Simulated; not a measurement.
# One elementary step

Start structure (SiNH7O2, singlet), relaxed at PBE0-D4/def2-TZVP:

```
11
angstrom
Si -1.1616 0.5278 0.0010
N -0.5184 -1.0709 0.2754
H -1.4522 0.5392 -1.4593
H -2.3963 0.8278 0.7668
O -0.0678 1.6378 0.4762
H 1.3927 -0.5927 -0.0963
O 2.1364 0.0386 -0.1395
H -0.4792 -1.4026 1.2298
H -0.8727 -1.8068 -0.3193
H 0.8496 1.4079 0.2484
H 2.5693 -0.1061 -0.9831
```

The step: SiNH₅O ([NH2][SiH2][OH]) + H₂O → SiH₄O₂ ([OH][SiH2][OH]) + NH₃ (still joined by a long Si–N bond); bonds formed: Si1–O7, N2–H6; bonds broken: H6–O7; bonds weakened to dative contacts: Si1–N2. Basis: def2-TZVPP and def2-QZVPP; cores frozen in the correlated methods. Extrapolation: Hartree–Fock as exp(−7.88 √X), correlation as X^−2.97. Energies below are by CCSD(T) at an estimated basis limit (MP2 extrapolated from triple and quadruple zeta, plus CCSD(T) − MP2 in triple zeta).

(1) What are the electronic barrier and the energy of the step, from the start structure to the end structure? (An estimate is asked for; the value comes from the calculation.)

T1 diagnostic: at most 0.012.

Answers

(1) By the calculation: Barrier 112.9 kJ/mol; step energy -26.0 kJ/mol (downhill); reverse barrier, their difference, 138.8 kJ/mol. Barrier and step energy count from the start structure, the reverse barrier from the end structure.

The saddle point: One imaginary mode of 973i cm⁻¹.
```csv
pair,start (Å),saddle (Å),end (Å)
Si1–O7,3.34,2.09,1.67
N2–H6,2.00,1.20,1.01
Si1–N2,1.74,1.87,2.13
H6–O7,0.98,1.30,2.62
```

Zero-point energy (harmonic, PBE0-D4): ZPE is 219.5 kJ/mol at the start and 213.3 kJ/mol at the saddle, so the barrier goes from 112.9 to 106.7 kJ/mol.

First-order rate constant out of the start structure at 298 K by transition-state theory, with harmonic vibrational free energies alone and no tunnelling: ΔA‡ = 111.2 kJ/mol, so k = (kB T/h) exp(−ΔA‡/kB T) ≈ 10^-7 s⁻¹ (an order of magnitude at best: rotation, the number of equivalent paths and anharmonicity are left out).

The step is the kind of ligand exchange by which a precursor binds to a hydroxyl group, or is hydrolysed, in atomic layer deposition of oxides.

Labels in which every atom is bracketed show which atoms are joined, not bond orders.

For scale, one of the runs: CCSD(T)/def2-TZVPP, 233 basis functions, launched by `dft run in.yaml --threads 4 --pin off --events-out ev --progress --plain --max-ram 9574MiB`. Time: 2.5 min of wall clock on 4 CPU threads of an Arm Neoverse N1; the host was shared. Peak host memory: 4.2 GiB.
